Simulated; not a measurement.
Reactions of CH₆OSiSn (`[SnH3][SiH]1CO1`).

Isolated molecules relaxed with PBE0-D4/def2-TZVP; ΔE leaves out vibrations. CCSD(T)/CBS is the MP2 limit (def2-TZVPP, def2-QZVPP) plus CCSD(T) − MP2 in def2-TZVPP, frozen cores. This one scheme is used for every species. Functionals use def2-TZVPP. def2 core potentials past Kr. For I, Sn outer-core shells are correlated without core-valence functions, which leaves a few kJ/mol of doubt a bond. One conformer a species, not always the lowest.

```csv
reaction,CCSD(T)/CBS(def2) (kcal/mol)
`[SnH3][SiH]1CO1` + HI → `I[SiH]1CO1` + `[SnH4]`,-14.7
`[SnH3][SiH]1CO1` + `[SiH3]S` → `[SiH3]S[SiH]1CO1` + `[SnH4]`,-10.2
`[SnH3][SiH]1CO1` + `O=C=[N][AlH][Cl]` → `O=C=[N][SnH3]` + `[Cl][AlH][SiH]1CO1`,?
`[SnH3][SiH]1CO1` + HCl → `Cl[SiH]1CO1` + `[SnH4]`,-17.0
```

Question: Fill in the missing values. (Best estimate.)

Answer: The calculation gave: `[SnH3][SiH]1CO1` + `O=C=[N][AlH][Cl]` → `O=C=[N][SnH3]` + `[Cl][AlH][SiH]1CO1`: +28.6 kcal/mol.

Largest T1 diagnostic: 0.016, for `O=C=[N][SnH3]`.

Wall-clock times of runs on species here: PBE0-D4/def2-TZVP vibrational analysis (10 runs), 1.5 s to 2.6 min each. They ran on 2 to 4 threads of various AMD EPYC, Arm Neoverse and Intel Xeon processors (where recorded). Some shared hosts; development build.
